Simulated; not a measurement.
Basis-set extrapolation for C7H12, SMILES `CC1=CCCCC1` (PBE0-D4/def2-TZVP geometry, frozen core). Multiplicity 1, RHF reference.

|  | def2-TZVPP | def2-QZVPP |
| --- | --- | --- |
| HF | -272.156868 | -272.169091 |
| MP2 correlation | -1.182369 | -1.255637 |
| CCSD(T) correlation | -1.298408 | not run |

Energies in hartree. Use E(X) = E(∞) + A·exp(−7.88·√X) for Hartree–Fock and E(X) = E(∞) + B·X^(−2.97) for correlation, with X = 3 and 4, and add CCSD(T) minus MP2 of the smaller set to the MP2 limit.

Q: What is the CCSD(T) energy at the basis-set limit?

A: HF limit: -272.169091 + (-0.012223) × 0.13774 = -272.17077. MP2 limit: -1.255637 + (-0.073268) × 0.74074 = -1.30991. Higher-order term: -1.298408 − (-1.182369) = -0.11604. Total: -273.59672 hartree, 371.4 kJ/mol below CCSD(T)/def2-TZVPP.

Wall times of runs on this molecule (19 atoms): PBE0-D4/def2-TZVPP single point, 9.5 s; PBE0-D4/def2-TZVP relaxation, 21 s. They ran on one NVIDIA H100 GPU, with 2 threads of AMD EPYC 7R13. The hosts and some GPUs were shared, and the program was a development build.
